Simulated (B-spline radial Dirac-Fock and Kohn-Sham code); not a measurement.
## Photoemission from Bh⁴⁺ at 6000 eV, detector at θ = 90°, φ = 0°

System: the Bh⁴⁺ ion, configuration [Rn] 5f14 6d3 (predicted ground configuration). Model: Dirac-Hartree-Slater photoionisation with a Latter tail; cross sections with all multipoles, angular parameters from the dipole term and its interference with E2. Program: a radial finite-basis atomic code. Thresholds are orbital energies of the model. For linearly polarised light dσ/dΩ = σ/(4π) [1 + β P₂(cos θ) + (δ + γ cos²θ) sin θ cos φ], with θ from the polarisation vector and φ the angle between the beam and the projection of the electron momentum on the plane normal to the polarisation. The dipole factor is 1 + βP₂ and the non-dipole term is the rest of the bracket. Open shells are filled statistically over j.

Input file task.json (cfg lists n, l and occupation; rrms is the nuclear radius in fm):

```json
{"items": [{
  "Z": 107,
  "q": 4,
  "cfg": [[1, 0, 2], [2, 0, 2], [2, 1, 6], [3, 0, 2], [3, 1, 6], [3, 2, 10], [4, 0, 2], [4, 1, 6], [4, 2, 10], [4, 3, 14], [5, 0, 2], [5, 1, 6], [5, 2, 10], [5, 3, 14], [6, 0, 2], [6, 1, 6], [6, 2, 3]],
  "A": 270,
  "rrms": 5.9733,
  "do": "xps",
  "hv": [97.5, 100, 118.0, 183.0, 210.0, 216.0, 317.0, 444.0, 510.0, 600, 623.0, 800, 850.0, 1000.0, 1040.0, 1320.0, 1486.9, 2000, 2810.0, 2984.4, 3950.0, 4010.0, 4320.0, 4920.0, 5630.0, 6000, 8660.0, 9251.7, 9770.0, 12800.0]
}]}
```

Command: `python xray2_run.py task.json out`

| subshell | threshold (eV) | σ (kb) | β | γ | δ | dipole factor | non-dipole term | dσ/dΩ (kb/sr) |
| --- | --- | --- | --- | --- | --- | --- | --- | --- |
| 3d3/2 | 5848.0 | 98.4 | 0.32 | -0.19 | -0.054 | 0.840 | -0.054 | 6.15 |
| 3d5/2 | 5480.2 | 130 | 0.70 | -0.40 | -0.076 | 0.652 | -0.076 | 5.94 |
| 4s | 2551.0 | 4.41 | 1.36 | 1.05 | -0.004 | 0.322 | -0.004 | 0.111 |
| 4p1/2 | 2336.2 | 5.37 | 1.55 | 0.51 | -0.029 | 0.227 | -0.029 | 0.0846 |
| 4p3/2 | 1765.8 | 16.3 | 1.47 | 0.03 | -0.002 | 0.263 | -0.002 | 0.337 |
| 4d3/2 | 1426.1 | 18.2 | 1.31 | 0.03 | 0.055 | 0.346 | +0.055 | 0.581 |
| 4d5/2 | 1329.1 | 24.1 | 1.38 | 0.16 | 0.044 | 0.309 | +0.044 | 0.678 |
| 4f5/2 | 880.7 | 9.85 | 1.07 | 0.83 | 0.192 | 0.464 | +0.192 | 0.514 |
| 4f7/2 | 852.5 | 11.9 | 1.03 | 0.88 | 0.194 | 0.483 | +0.194 | 0.640 |
| 5s | 665.2 | 1.47 | 1.44 | 0.73 | -0.009 | 0.281 | -0.009 | 0.0318 |
| 5p1/2 | 571.2 | 1.72 | 1.68 | 0.23 | -0.030 | 0.162 | -0.030 | 0.0181 |
| 5p3/2 | 413.3 | 4.55 | 1.58 | -0.02 | 0.000 | 0.212 | 0.000 | 0.0769 |
| 5d3/2 | 274.8 | 4.17 | 1.40 | 0.14 | 0.057 | 0.298 | +0.057 | 0.118 |
| 5d5/2 | 251.7 | 5.43 | 1.42 | 0.28 | 0.045 | 0.288 | +0.045 | 0.144 |
| 5f5/2 | 91.39 | 1.59 | 1.09 | 0.89 | 0.182 | 0.457 | +0.182 | 0.0807 |
| 5f7/2 | 86.99 | 1.88 | 1.04 | 0.94 | 0.184 | 0.480 | +0.184 | 0.0995 |
| 6s | 147.8 | 0.345 | 1.46 | 0.66 | -0.010 | 0.272 | -0.010 | 0.00720 |
| 6p1/2 | 115.9 | 0.358 | 1.70 | 0.18 | -0.028 | 0.151 | -0.028 | 0.00348 |
| 6p3/2 | 85.74 | 0.825 | 1.60 | -0.03 | 0.001 | 0.202 | +0.001 | 0.0134 |
| 6d3/2 | 48.93 | 0.146 | 1.42 | 0.16 | 0.057 | 0.289 | +0.057 | 0.00402 |
| 6d5/2 | 46.27 | 0.184 | 1.43 | 0.30 | 0.045 | 0.285 | +0.045 | 0.00481 |

Values without a named source are computed, but for edge energies of neutral atoms, which are taken from tables.
